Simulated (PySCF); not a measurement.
Compound: Cu(NCMe)I, C2H3CuIN (singlet state).
Bonds: Cu1–N2, Cu1–I8, N2–C3, C3–C4. Hydrogens: H5, H6, H7 on C4.

Method used: PBE0-D3(BJ)/def2-SVP geometry optimisation, gas phase, def2 core potentials past Kr (PySCF).

(1) What internal coordinates does the optimisation give?

Answers

(1) 
```csv
bond,length (Å)
Cu1–N2,1.863
Cu1–I8,2.399
N2–C3,1.155
C3–C4,1.446
"C4–H5, C4–H6, C4–H7",1.100
```

Bonds in one row agree within 0.01 Å and their mean is given. A selection of angles:
```csv
angle,degrees
N2–Cu1–I8,179.7
Cu1–N2–C3,179.7
N2–C3–C4,179.9
C3–C4–H5,109.9
H5–C4–H6,109.1
```

Cu1 (copper bonded to I and N) is linear (angle 179.7°). The 5 heavy atoms lie on one line within 0.05 Å.

Point group: C3v (tolerance 0.08 Å). Stationary, but not proved a minimum.

The run took 47 s wall on one thread of an Arm Neoverse V2, shared host with 32 logical CPUs at a one-minute load of 32, and the process peaked at 0.48 GiB of memory. That covers the optimisation of the geometry.
